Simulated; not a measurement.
C8H12AuN4⁺ (relaxed from a model of [Au(NCMe)4]+, whose bonding it doesn't keep), 25 atoms. Hardware: 6 threads of Intel Xeon on a shared host.

In the def2 sets Au takes a core potential; there is no spin–orbit coupling. Correlated methods freeze 12 core orbitals; core or outer-core shells of Au are correlated, in sets that lack core-valence functions.

(1) How many basis functions does each of these runs have, and roughly what does it cost? PBE0-D4/def2-SVP, charge 1 singlet, energy, from earlier orbitals; r2SCAN-D4/def2-TZVP, charge 1 triplet at the geometry of the charge 1 singlet, energy, from earlier orbitals; PBE-D4/def2-TZVP, charge 1 triplet at the geometry of the charge 1 singlet, energy, from earlier orbitals; r2SCAN-D4/def2-TZVP, charge 1 singlet, energy and forces, from earlier orbitals; PBE0-D4/def2-TZVP, charge 1 triplet at the geometry of the charge 1 singlet, energy; PBE0-D4/def2-TZVP, charge 0 doublet at the geometry of the charge 1 singlet, energy; MP2/def2-SVP, charge 1 singlet, energy, from earlier orbitals; BHLYP-D4/def2-TZVP, charge 0 doublet at the geometry of the charge 1 singlet, energy, from earlier orbitals; BHLYP-D4/def2-TZVP, charge 1 singlet, energy, from earlier orbitals; BHLYP-D4/def2-TZVP, charge 2 doublet at the geometry of the charge 1 singlet, energy, from earlier orbitals; RPA@PBE/def2-SVP, charge 1 singlet, energy, from earlier orbitals; PBE-D4/def2-TZVP, charge 2 doublet at the geometry of the charge 1 singlet, energy, from earlier orbitals.

Results:

(1) Other jobs shared the machine, so times can vary by a factor of up to 3.

| run | functions | fitting or Cholesky vectors | wall time | peak host memory (GiB) |
| --- | --- | --- | --- | --- |
| PBE0-D4/def2-SVP, charge 1 singlet, energy, from earlier orbitals | 260 | 3010 | 11 s | 1.5 |
| MP2/def2-SVP, charge 1 singlet, energy, from earlier orbitals | 260 | 2694 | 12 s | 0.86 |
| RPA@PBE/def2-SVP, charge 1 singlet, energy, from earlier orbitals | 260 | 2694 | 19 s | 1.1 |
| r2SCAN-D4/def2-TZVP, charge 1 singlet, energy and forces, from earlier orbitals | 484 | 2946 | 23 s | 1.2 |
| PBE-D4/def2-TZVP, charge 2 doublet at the geometry of the charge 1 singlet, energy, from earlier orbitals | 484 | 2946 | 28 s | 1.4 |
| BHLYP-D4/def2-TZVP, charge 1 singlet, energy, from earlier orbitals | 484 | 3452 | 31 s | 2.7 |
| BHLYP-D4/def2-TZVP, charge 2 doublet at the geometry of the charge 1 singlet, energy, from earlier orbitals | 484 | 3324 | 68 s | 3 |
| BHLYP-D4/def2-TZVP, charge 0 doublet at the geometry of the charge 1 singlet, energy, from earlier orbitals | 484 | 3324 | 1.7 min | 3.4 |
| PBE-D4/def2-TZVP, charge 1 triplet at the geometry of the charge 1 singlet, energy, from earlier orbitals | 484 | 2946 | 1.8 min | 3 |
| r2SCAN-D4/def2-TZVP, charge 1 triplet at the geometry of the charge 1 singlet, energy, from earlier orbitals | 484 | 2946 | 1.9 min | 3.3 |
| PBE0-D4/def2-TZVP, charge 0 doublet at the geometry of the charge 1 singlet, energy | 484 | 3324 | 2.2 min | 3.5 |
| PBE0-D4/def2-TZVP, charge 1 triplet at the geometry of the charge 1 singlet, energy | 484 | 3324 | 2.5 min | 3.5 |
